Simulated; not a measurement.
Relaxation of C10H2F12MoO6⁺, that is cis-MoO2(hfac)2 with one electron fewer with UKS r2SCAN-D4/def2-SVP.

```sh
$ dft run in.yaml --threads 2 --pin off --events-out ev --progress --plain --max-ram 32768MiB --backend cuda --devices 0, --max-vram 18GiB
```

```yaml
crystal:
  periodic: [false, false, false]
  atoms:
    - {symbol: Mo, position_ang: [1.709390, -0.048003, 1.374367]}
    - {symbol: O, position_ang: [1.673427, -0.264388, 3.041711]}
    - {symbol: O, position_ang: [3.335605, 0.121014, 0.980506]}
    - {symbol: O, position_ang: [-0.534572, -0.141385, 1.246618]}
    - {symbol: C, position_ang: [-1.339911, 0.733253, 0.856221]}
    - {symbol: C, position_ang: [-2.737966, 0.194528, 0.516350]}
    - {symbol: F, position_ang: [-3.278783, -0.397539, 1.579380]}
    - {symbol: F, position_ang: [-2.619014, -0.717193, -0.461533]}
    - {symbol: F, position_ang: [-3.562962, 1.156852, 0.095065]}
    - {symbol: C, position_ang: [-1.058185, 2.105300, 0.688021]}
    - {symbol: C, position_ang: [0.211375, 2.591203, 0.956661]}
    - {symbol: C, position_ang: [0.504245, 4.092808, 0.870474]}
    - {symbol: F, position_ang: [0.927142, 4.537420, 2.054543]}
    - {symbol: F, position_ang: [-0.584179, 4.785919, 0.519738]}
    - {symbol: F, position_ang: [1.457494, 4.314361, -0.034741]}
    - {symbol: O, position_ang: [1.246219, 1.915465, 1.286506]}
    - {symbol: H, position_ang: [-1.842498, 2.790388, 0.372112]}
    - {symbol: O, position_ang: [1.455492, -1.992194, 0.886838]}
    - {symbol: C, position_ang: [0.896229, -2.623124, -0.074616]}
    - {symbol: C, position_ang: [0.832948, -4.132717, 0.182459]}
    - {symbol: F, position_ang: [0.142862, -4.371799, 1.297686]}
    - {symbol: F, position_ang: [2.067335, -4.615309, 0.331459]}
    - {symbol: F, position_ang: [0.242839, -4.778473, -0.829105]}
    - {symbol: C, position_ang: [0.378358, -2.086930, -1.243168]}
    - {symbol: C, position_ang: [0.520570, -0.709432, -1.511579]}
    - {symbol: C, position_ang: [-0.107443, -0.111385, -2.779674]}
    - {symbol: F, position_ang: [0.809933, 0.535975, -3.494934]}
    - {symbol: F, position_ang: [-1.054363, 0.767610, -2.410156]}
    - {symbol: F, position_ang: [-0.676774, -1.041633, -3.551241]}
    - {symbol: O, position_ang: [1.100129, 0.127169, -0.783465]}
    - {symbol: H, position_ang: [-0.114930, -2.737772, -1.962505]}
basis:
  gaussian: {orbitals: def2-SVP, fitting: {mean_field: def2-universal-jkfit}}
total_charge: 1
magnetization: {spin_polarized: true, initial_magnetization: 1}
hamiltonian: {xc: r2scan, dispersion: d4}
scf: {lower_state_search: "off"}
output: {orbitals: {seedname: orbitals}}
relax: {f_tol: 0.03, max_steps: 70}
```

Run time 57 s (2 threads of AMD EPYC 7R13 on a shared host and a share (18 GiB) of an NVIDIA H100 80GB HBM3), peak host memory 1 GiB.

Positions (Å) and forces (eV/Å) at steps 1, 2, 3, 4, 5, 6, 7, 9 of 9:

```xyz
31
step=1 energy=-57072.8787 eV
Mo    1.709   -0.048    1.374    0.673   -0.030    0.543
O     1.673   -0.264    3.042   -0.002    0.061   -0.243
O     3.336    0.121    0.981   -0.240   -0.051    0.050
O    -0.535   -0.141    1.247    0.278    0.300   -0.225
C    -1.340    0.733    0.856   -0.485   -0.497    0.162
C    -2.738    0.195    0.516   -1.074   -0.220   -0.064
F    -3.279   -0.398    1.579    0.352    0.193   -0.165
F    -2.619   -0.717   -0.462    0.272    0.087    0.059
F    -3.563    1.157    0.095    0.393   -0.079    0.111
C    -1.058    2.105    0.688   -0.430   -0.152   -0.064
C     0.211    2.591    0.957    1.329    0.358    0.227
C     0.504    4.093    0.870    0.238    1.249    0.113
F     0.927    4.537    2.055   -0.132   -0.352   -0.195
F    -0.584    4.786    0.520    0.074   -0.378    0.037
F     1.457    4.314   -0.035   -0.207   -0.334    0.113
O     1.246    1.915    1.287   -0.720    0.199   -0.243
H    -1.842    2.790    0.372   -0.075    0.069   -0.063
O     1.455   -1.992    0.887   -0.388   -0.154   -0.651
C     0.896   -2.623   -0.075    0.481   -0.421    1.221
C     0.833   -4.133    0.182    0.123   -1.255    0.170
F     0.143   -4.372    1.298    0.078    0.341   -0.218
F     2.067   -4.615    0.331   -0.213    0.361   -0.077
F     0.243   -4.778   -0.829    0.065    0.376    0.081
C     0.378   -2.087   -1.243   -0.136    0.168   -0.389
C     0.521   -0.709   -1.512    0.053    0.506   -0.492
C    -0.107   -0.111   -2.780   -0.285    0.263   -1.039
F     0.810    0.536   -3.495   -0.101   -0.220    0.375
F    -1.054    0.768   -2.410    0.129   -0.103    0.244
F    -0.677   -1.042   -3.551    0.196    0.082    0.381
O     1.100    0.127   -0.783   -0.165   -0.305    0.307
H    -0.115   -2.738   -1.963   -0.081   -0.060   -0.063
31
step=2 energy=-57073.0149 eV
Mo    1.721   -0.049    1.383    0.264   -0.015    0.211
O     1.681   -0.251    3.048   -0.011    0.033   -0.231
O     3.344    0.108    0.987   -0.230   -0.025    0.040
O    -0.525   -0.103    1.206   -0.025    0.190   -0.034
C    -1.359    0.765    0.858   -0.004   -0.246   -0.055
C    -2.751    0.211    0.503   -0.356   -0.022    0.034
F    -3.273   -0.391    1.564    0.086    0.067   -0.140
F    -2.594   -0.688   -0.480    0.036    0.046    0.072
F    -3.567    1.176    0.087    0.145   -0.127    0.048
C    -1.075    2.143    0.698   -0.261   -0.116   -0.003
C     0.213    2.625    0.957    0.796   -0.067    0.225
C     0.512    4.131    0.893    0.083    0.425    0.076
F     0.936    4.543    2.083   -0.077   -0.110   -0.184
F    -0.583    4.810    0.550    0.105   -0.093    0.035
F     1.460    4.335   -0.017   -0.098   -0.050    0.077
O     1.232    1.927    1.271   -0.425    0.185   -0.160
H    -1.859    2.833    0.383   -0.013    0.021   -0.004
O     1.438   -2.003    0.875   -0.244   -0.154   -0.379
C     0.896   -2.657   -0.075    0.382    0.025    0.718
C     0.854   -4.172    0.185    0.079   -0.427    0.051
F     0.160   -4.392    1.296    0.057    0.054   -0.111
F     2.096   -4.622    0.335   -0.194    0.116   -0.033
F     0.270   -4.803   -0.834    0.060    0.088    0.100
C     0.384   -2.125   -1.263   -0.053    0.124   -0.242
C     0.517   -0.740   -1.531   -0.049    0.237    0.006
C    -0.123   -0.127   -2.790   -0.040    0.033   -0.361
F     0.796    0.528   -3.486   -0.123   -0.079    0.113
F    -1.065    0.739   -2.382    0.082   -0.044    0.016
F    -0.687   -1.059   -3.554    0.077    0.129    0.146
O     1.063    0.088   -0.768   -0.043   -0.180   -0.019
H    -0.111   -2.779   -1.981   -0.007   -0.018   -0.014
31
step=3 energy=-57073.0445 eV
Mo    1.709   -0.048    1.373   -0.093   -0.003   -0.076
O     1.665   -0.240    3.033    0.003   -0.012    0.048
O     3.326    0.099    0.974    0.048    0.011   -0.006
O    -0.536   -0.078    1.184    0.037   -0.018    0.009
C    -1.372    0.785    0.840   -0.021    0.058    0.050
C    -2.768    0.228    0.488    0.066    0.067   -0.011
F    -3.285   -0.374    1.547   -0.011    0.004   -0.021
F    -2.600   -0.670   -0.492   -0.031   -0.036    0.003
F    -3.579    1.190    0.070   -0.013   -0.020   -0.004
C    -1.083    2.171    0.713   -0.009   -0.030   -0.003
C     0.222    2.649    0.973    0.061   -0.062    0.007
C     0.529    4.162    0.923   -0.037   -0.040    0.025
F     0.958    4.552    2.113    0.001    0.009   -0.025
F    -0.565    4.842    0.591    0.021    0.022    0.011
F     1.472    4.363    0.012   -0.001    0.027    0.010
O     1.227    1.935    1.259   -0.057    0.056   -0.047
H    -1.864    2.870    0.408    0.011    0.009    0.016
O     1.427   -2.011    0.872   -0.054   -0.045   -0.042
C     0.913   -2.681   -0.070    0.016    0.058    0.050
C     0.886   -4.203    0.195    0.017    0.042   -0.041
F     0.189   -4.419    1.302    0.009   -0.026   -0.003
F     2.128   -4.633    0.349   -0.023   -0.010    0.006
F     0.311   -4.836   -0.824    0.014   -0.023    0.018
C     0.394   -2.152   -1.274    0.001    0.028   -0.004
C     0.497   -0.760   -1.542    0.039   -0.064   -0.031
C    -0.142   -0.144   -2.804    0.004   -0.072    0.063
F     0.776    0.509   -3.496   -0.020   -0.005   -0.009
F    -1.078    0.722   -2.386   -0.004    0.040   -0.028
F    -0.708   -1.073   -3.561   -0.009    0.022   -0.009
O     1.040    0.064   -0.775    0.018    0.021    0.037
H    -0.090   -2.816   -1.993    0.017   -0.010    0.007
31
step=4 energy=-57073.0486 eV
Mo    1.698   -0.048    1.363   -0.061   -0.004   -0.053
O     1.654   -0.237    3.024    0.001   -0.008    0.025
O     3.316    0.097    0.966    0.024    0.008   -0.003
O    -0.543   -0.064    1.183    0.013   -0.011    0.005
C    -1.381    0.802    0.849    0.023    0.015   -0.056
C    -2.776    0.249    0.490    0.054    0.017   -0.005
F    -3.298   -0.351    1.546   -0.032   -0.012    0.027
F    -2.608   -0.653   -0.488   -0.006    0.001    0.012
F    -3.585    1.210    0.068   -0.009    0.011   -0.014
C    -1.088    2.187    0.725   -0.017    0.000    0.022
C     0.222    2.659    0.976   -0.054    0.007    0.012
C     0.531    4.173    0.938   -0.014   -0.051   -0.014
F     0.965    4.554    2.129    0.007    0.002    0.016
F    -0.563    4.858    0.616   -0.006    0.014    0.009
F     1.470    4.381    0.025    0.014    0.022   -0.006
O     1.225    1.940    1.247    0.054    0.000   -0.023
H    -1.869    2.892    0.435    0.010    0.000    0.006
O     1.415   -2.015    0.871   -0.008    0.004    0.062
C     0.916   -2.692   -0.071   -0.004   -0.006   -0.062
C     0.900   -4.215    0.193   -0.014    0.053   -0.011
F     0.201   -4.436    1.298   -0.005   -0.022    0.016
F     2.144   -4.636    0.353    0.017   -0.004    0.003
F     0.335   -4.854   -0.827    0.007   -0.014   -0.007
C     0.405   -2.169   -1.282    0.019    0.001   -0.019
C     0.503   -0.778   -1.553   -0.047   -0.021    0.033
C    -0.143   -0.165   -2.813    0.006   -0.020    0.055
F     0.773    0.485   -3.510    0.021    0.013   -0.038
F    -1.075    0.706   -2.396    0.012    0.002   -0.008
F    -0.714   -1.093   -3.566   -0.018   -0.010   -0.007
O     1.037    0.051   -0.783    0.006    0.014    0.014
H    -0.066   -2.839   -2.004    0.008   -0.001    0.008
31
step=5 energy=-57073.0542 eV
Mo    1.696   -0.052    1.355   -0.088    0.014    0.011
O     1.640   -0.231    3.018   -0.007   -0.001   -0.015
O     3.317    0.087    0.971    0.023    0.013   -0.027
O    -0.551   -0.057    1.174    0.019   -0.010   -0.008
C    -1.384    0.812    0.839   -0.001   -0.055   -0.009
C    -2.777    0.263    0.461    0.000    0.025    0.014
F    -3.334   -0.293    1.525   -0.018    0.000    0.025
F    -2.603   -0.673   -0.481    0.030   -0.010   -0.023
F    -3.560    1.222   -0.012   -0.014    0.020   -0.011
C    -1.093    2.198    0.741    0.024    0.022    0.011
C     0.221    2.663    0.985    0.071   -0.012    0.006
C     0.536    4.176    0.958   -0.015   -0.014    0.009
F     0.993    4.541    2.145   -0.002   -0.007    0.004
F    -0.560    4.869    0.664   -0.020    0.018    0.010
F     1.459    4.392    0.031    0.018    0.008   -0.012
O     1.228    1.939    1.229   -0.020    0.022   -0.014
H    -1.873    2.911    0.469   -0.017    0.008   -0.009
O     1.405   -2.016    0.875   -0.006   -0.031   -0.019
C     0.926   -2.699   -0.076   -0.008    0.047    0.005
C     0.925   -4.220    0.194   -0.001    0.025   -0.025
F     0.211   -4.448    1.287   -0.011   -0.016    0.025
F     2.173   -4.622    0.377    0.011   -0.006   -0.001
F     0.387   -4.871   -0.833    0.007   -0.013   -0.018
C     0.416   -2.180   -1.289    0.028   -0.016    0.032
C     0.491   -0.787   -1.552   -0.031   -0.044    0.006
C    -0.170   -0.175   -2.805    0.031   -0.047    0.014
F     0.750    0.422   -3.542    0.028    0.016   -0.041
F    -1.056    0.739   -2.386   -0.027    0.027    0.037
F    -0.797   -1.098   -3.521   -0.021   -0.027   -0.015
O     1.028    0.043   -0.787    0.026    0.048    0.049
H    -0.041   -2.857   -2.012   -0.009   -0.006   -0.013
31
step=6 energy=-57073.0576 eV
Mo    1.673   -0.055    1.333    0.006   -0.005    0.026
O     1.610   -0.216    2.997   -0.016    0.001   -0.007
O     3.297    0.081    0.954   -0.005    0.004   -0.022
O    -0.570   -0.035    1.151   -0.015    0.034   -0.011
C    -1.395    0.844    0.821   -0.019   -0.010    0.014
C    -2.785    0.314    0.414   -0.113   -0.017    0.024
F    -3.397   -0.184    1.481    0.060    0.076   -0.136
F    -2.600   -0.666   -0.482   -0.017    0.073    0.048
F    -3.528    1.274   -0.129    0.088   -0.115    0.070
C    -1.097    2.234    0.766    0.045   -0.010   -0.020
C     0.227    2.684    0.999    0.038    0.005    0.018
C     0.547    4.197    1.013    0.010    0.030   -0.003
F     1.035    4.518    2.203   -0.026   -0.022   -0.053
F    -0.554    4.906    0.772    0.039   -0.039    0.025
F     1.448    4.443    0.071   -0.019    0.000    0.030
O     1.233    1.948    1.195   -0.053    0.039    0.013
H    -1.873    2.962    0.523   -0.015   -0.022   -0.003
O     1.383   -2.025    0.883    0.002   -0.049   -0.039
C     0.943   -2.722   -0.079    0.027    0.024    0.029
C     0.984   -4.243    0.190    0.004   -0.016    0.004
F     0.251   -4.497    1.266    0.019   -0.006   -0.017
F     2.241   -4.604    0.404   -0.053    0.012   -0.013
F     0.493   -4.912   -0.851    0.031    0.035    0.030
C     0.437   -2.218   -1.297   -0.017    0.010    0.023
C     0.469   -0.823   -1.554    0.022   -0.013    0.002
C    -0.218   -0.225   -2.798    0.010    0.020   -0.126
F     0.701    0.304   -3.598   -0.178   -0.089    0.105
F    -1.042    0.748   -2.374    0.071   -0.102   -0.060
F    -0.921   -1.143   -3.455    0.118    0.158    0.103
O     1.004    0.019   -0.796   -0.035   -0.030   -0.041
H     0.006   -2.910   -2.023   -0.006    0.022   -0.012
31
step=7 energy=-57073.0604 eV
Mo    1.671   -0.054    1.334    0.007   -0.004    0.009
O     1.611   -0.219    2.998   -0.005   -0.001   -0.008
O     3.292    0.086    0.949   -0.010    0.002   -0.005
O    -0.571   -0.033    1.153    0.019   -0.007   -0.002
C    -1.395    0.846    0.823   -0.016    0.008   -0.004
C    -2.788    0.318    0.425   -0.034   -0.018    0.004
F    -3.388   -0.192    1.491    0.012    0.026   -0.040
F    -2.610   -0.650   -0.484   -0.010    0.028    0.022
F    -3.537    1.281   -0.099    0.022   -0.030    0.016
C    -1.094    2.234    0.757    0.012    0.013   -0.004
C     0.227    2.685    0.997   -0.006    0.012   -0.001
C     0.546    4.198    1.013    0.006    0.006   -0.008
F     1.024    4.520    2.205   -0.003   -0.006   -0.010
F    -0.554    4.904    0.763    0.011   -0.009    0.010
F     1.454    4.445    0.079   -0.009    0.003    0.014
O     1.231    1.949    1.204    0.002    0.002    0.009
H    -1.871    2.960    0.508    0.001   -0.019   -0.004
O     1.387   -2.026    0.881    0.011   -0.003    0.009
C     0.942   -2.722   -0.077   -0.009    0.001   -0.011
C     0.982   -4.243    0.189   -0.001   -0.002    0.005
F     0.255   -4.500    1.269    0.009   -0.003   -0.009
F     2.239   -4.608    0.393   -0.011    0.003   -0.001
F     0.484   -4.907   -0.851    0.010    0.007    0.006
C     0.432   -2.218   -1.294   -0.002   -0.022    0.004
C     0.472   -0.825   -1.556   -0.011   -0.016   -0.005
C    -0.209   -0.230   -2.804   -0.001    0.021   -0.044
F     0.706    0.317   -3.591   -0.059   -0.031    0.028
F    -1.053    0.726   -2.384    0.034   -0.040   -0.025
F    -0.888   -1.153   -3.472    0.030    0.046    0.028
O     1.003    0.019   -0.798    0.002    0.017    0.015
H    -0.003   -2.908   -2.020   -0.001    0.017    0.002
31
step=9 energy=-57073.0619 eV
Mo    1.659   -0.055    1.327    0.009   -0.003   -0.001
O     1.600   -0.221    2.991    0.001    0.000    0.002
O     3.279    0.089    0.938   -0.004    0.000    0.002
O    -0.582   -0.020    1.143    0.003   -0.007    0.006
C    -1.399    0.865    0.808    0.002    0.000   -0.004
C    -2.797    0.349    0.408    0.001   -0.003   -0.002
F    -3.414   -0.129    1.477    0.002    0.000   -0.002
F    -2.627   -0.637   -0.481   -0.005    0.003    0.006
F    -3.525    1.315   -0.139   -0.001   -0.001   -0.003
C    -1.089    2.250    0.744   -0.007    0.007    0.003
C     0.232    2.695    1.001    0.005   -0.001   -0.009
C     0.553    4.207    1.048   -0.005    0.005    0.011
F     1.033    4.499    2.248    0.002   -0.001   -0.006
F    -0.546    4.919    0.817    0.001    0.000   -0.001
F     1.460    4.474    0.120    0.000   -0.001    0.000
O     1.231    1.953    1.205   -0.003   -0.002    0.004
H    -1.861    2.978    0.490    0.001    0.002   -0.001
O     1.386   -2.031    0.883    0.004    0.006   -0.004
C     0.949   -2.732   -0.075   -0.016   -0.004    0.007
C     1.018   -4.253    0.186    0.008   -0.005   -0.007
F     0.293   -4.530    1.261    0.002    0.002   -0.002
F     2.282   -4.591    0.394   -0.002    0.000    0.004
F     0.540   -4.923   -0.859   -0.001    0.000    0.003
C     0.426   -2.235   -1.289    0.008   -0.003   -0.006
C     0.457   -0.842   -1.556   -0.009    0.001    0.003
C    -0.230   -0.260   -2.808   -0.004    0.001    0.005
F     0.680    0.261   -3.614    0.005    0.003   -0.002
F    -1.059    0.711   -2.397    0.002    0.000   -0.004
F    -0.926   -1.188   -3.451   -0.005   -0.003   -0.002
O     0.983    0.008   -0.803    0.008    0.005    0.002
H    -0.007   -2.927   -2.013    0.000   -0.002    0.000
```

In the def2 sets Mo takes a core potential; there is no spin–orbit coupling. Single mean-field runs in def2-SVP are fitted with def2-universal-jkfit. The name describes the singlet; other states may take another shape.
